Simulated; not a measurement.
**Molecular dynamics of BBr₂HO**

Input file:

```yaml
crystal:
  periodic: [false, false, false]
  atoms:
    - { symbol: O, position_ang: [0.295967, 0.992925, 0.355217] }
    - { symbol: B, position_ang: [0.099957, -0.277184, 0.039918] }
    - { symbol: Br, position_ang: [1.213344, -1.617274, 0.847926] }
    - { symbol: Br, position_ang: [-1.285385, -0.790624, -1.215928] }
    - { symbol: H, position_ang: [-0.274083, 1.618457, -0.068632] }
basis:
  gaussian: { orbitals: def2-SVP }
hamiltonian:
  xc: hf
md:
  timestep: 1.0
  n_steps: 300
  ensemble: nve
  temperature: 700.0
  initial_velocities: maxwell_boltzmann
  seed: 386130
  masses: [{ species: H, mass: 2.014 }]
```

Command:

```bash
$ dft run input.yaml --threads 1 --pin off --max-ram 2048MiB --backend cpu --events-out ev --progress --plain --runs-dir out
```

It starts from a relaxed structure.

Output, in part (step lines, the closing report, with atoms numbered from 0):

```
md step     0: t =     0.00 fs  T =   700.0 K  F+E_penalty+E_count = -142707.08309194 eV  E_kin = 0.271446 eV  conserved = -142706.81164594 eV  (35 SCF iters)
md step     1: t =     1.00 fs  T =   675.8 K  F+E_penalty+E_count = -142707.07354304 eV  E_kin = 0.262049 eV  conserved = -142706.81149417 eV  (34 SCF iters)
md step     2: t =     2.00 fs  T =   611.4 K  F+E_penalty+E_count = -142707.04810645 eV  E_kin = 0.237103 eV  conserved = -142706.81100382 eV  (35 SCF iters)
md step     3: t =     3.00 fs  T =   526.3 K  F+E_penalty+E_count = -142707.01459189 eV  E_kin = 0.204069 eV  conserved = -142706.81052241 eV  (35 SCF iters)
md step     4: t =     4.00 fs  T =   439.4 K  F+E_penalty+E_count = -142706.98067123 eV  E_kin = 0.170398 eV  conserved = -142706.81027329 eV  (35 SCF iters)
md step     5: t =     5.00 fs  T =   361.4 K  F+E_penalty+E_count = -142706.95038578 eV  E_kin = 0.140161 eV  conserved = -142706.81022459 eV  (35 SCF iters)
md step     6: t =     6.00 fs  T =   295.3 K  F+E_penalty+E_count = -142706.92465028 eV  E_kin = 0.114497 eV  conserved = -142706.81015305 eV  (35 SCF iters)
md step     7: t =     7.00 fs  T =   244.3 K  F+E_penalty+E_count = -142706.90464602 eV  E_kin = 0.094742 eV  conserved = -142706.80990450 eV  (35 SCF iters)
[... lines left out ...]
md step   297: t =   297.00 fs  T =   233.6 K  F+E_penalty+E_count = -142706.90046381 eV  E_kin = 0.090588 eV  conserved = -142706.80987586 eV  (35 SCF iters)
md step   298: t =   298.00 fs  T =   238.8 K  F+E_penalty+E_count = -142706.90289228 eV  E_kin = 0.092585 eV  conserved = -142706.81030719 eV  (35 SCF iters)
md step   299: t =   299.00 fs  T =   251.7 K  F+E_penalty+E_count = -142706.90829432 eV  E_kin = 0.097602 eV  conserved = -142706.81069254 eV  (35 SCF iters)
md step   300: t =   300.00 fs  T =   257.4 K  F+E_penalty+E_count = -142706.91060691 eV  E_kin = 0.099814 eV  conserved = -142706.81079272 eV  (36 SCF iters)
Total energy: -142706.91060691 eV, -5244.3822345856 hartree
Atom 0 at     0.377295     0.980226     0.369848 Å, force    -1.240833    -0.258492    -0.221010 eV/Å
Atom 1 at     0.088059    -0.279909     0.089538 Å, force     0.500021    -0.763360    -0.623999 eV/Å
Atom 2 at     1.224418    -1.609158     0.858209 Å, force    -0.025904    -0.353064     0.067728 eV/Å
Atom 3 at    -1.308769    -0.792032    -1.238862 Å, force     0.557119     0.366992     0.823247 eV/Å
Atom 4 at    -0.367911     1.467815     0.050734 Å, force     0.209596     1.007924    -0.045967 eV/Å
Dipole moment:    -0.230892     0.327782    -0.031866 e Å
```

The steps, from the saved trajectory:

```csv
time (fs),T (K),potential energy less start (eV),conserved less start (meV/atom)
0,700,0.000,0.00
10,251,0.175,0.24
20,404,0.116,0.21
30,272,0.168,0.38
40,205,0.194,0.43
50,271,0.167,0.23
60,387,0.122,0.13
70,514,0.073,0.11
80,319,0.149,0.17
90,436,0.103,0.14
100,360,0.134,0.30
110,167,0.209,0.42
120,338,0.142,0.29
130,362,0.132,0.17
140,326,0.146,0.17
150,429,0.106,0.14
160,515,0.072,0.10
170,315,0.151,0.29
180,145,0.217,0.39
190,375,0.128,0.30
200,317,0.150,0.23
210,304,0.155,0.23
220,550,0.059,0.12
230,368,0.129,0.14
240,295,0.158,0.23
250,291,0.160,0.30
260,285,0.163,0.34
270,301,0.156,0.32
280,292,0.160,0.31
290,634,0.026,0.06
300,257,0.172,0.17
```

All steps were run. The conserved energy stayed within 0.47 meV per atom of its start (net change 0.17 meV per atom), so the integration is sound. Over the second half the temperature averaged 0.51 of the 700 K drawn at the start: a run that starts near a minimum puts about half its kinetic energy into the potential. A run of 0.3 ps of so small a system gives no equilibrium averages.

The same pairs are bonded in the first frame and the last. Pairs count as bonded within 1.25 times the sum of covalent radii (0.12 Å more for H–H).

Last frame:

```xyz
5
Properties=species:S:1:pos:R:3
O 0.377 0.980 0.370
B 0.088 -0.280 0.089
Br 1.224 -1.609 0.858
Br -1.309 -0.792 -1.239
H -0.368 1.468 0.051
```

Time of the run: 10 min on 1 thread of AMD EPYC 7B13 (Zen 3) (shared host), peak memory 0.23 GiB.
